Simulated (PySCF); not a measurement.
C5H7FO, SMILES C=C[C@]1(F)CCO1. Heavy atoms are numbered as in [CH2:1]=[CH:2][C@:3]1([F:4])[CH2:5][CH2:6][O:7]1. Hydrogens are named by the atom that carries them.

The structure is a stationary point at PBE0-D3(BJ)/def2-SVP. The structure was generated by enumeration; whether it is a known compound was not checked. Other conformers were not sampled.

Method: ωB97X/def2-TZVP in PySCF.

ESP charges are fitted to the potential on shells at 1.4 to 2.0 van der Waals radii. Atomic charges (e), one atom of each kind:

```tsv
atom	meta-Löwdin	ESP fit	Löwdin	IAO	Mulliken
C1 (CH2)	-0.23	-0.41	-0.18	-0.28	-0.25
C2 (CH)	-0.14	-0.30	-0.17	-0.17	-0.24
C3	0.49	0.77	-0.46	0.51	0.44
F4	-0.32	-0.28	0.15	-0.33	-0.22
C5 (CH2)	-0.25	-0.54	-0.20	-0.31	-0.31
C6 (CH2)	0.01	0.20	-0.27	-0.03	0.01
O7	-0.41	-0.45	0.20	-0.42	-0.30
H on C1	0.13	0.20	0.13	0.16	0.15
H on C2	0.12	0.18	0.15	0.15	0.14
H on C5	0.13	0.17	0.14	0.16	0.13
H on C6	0.11	0.05	0.12	0.14	0.09
```

Q: Give the Mayer and Wiberg (Löwdin basis) orders of the bonds. (An estimate is asked for; the answer gives what the named calculation found.)

A: 
| bond | Mayer | Wiberg |
|---|---|---|
| C1–C2 | 1.95 | 2.17 |
| C2–C3 | 0.99 | 1.15 |
| C3–F4 | 1.09 | 1.63 |
| C3–C5 | 0.93 | 1.09 |
| C5–C6 | 1.03 | 1.20 |
| C3–O7 | 1.08 | 1.44 |
| C6–O7 | 0.99 | 1.39 |
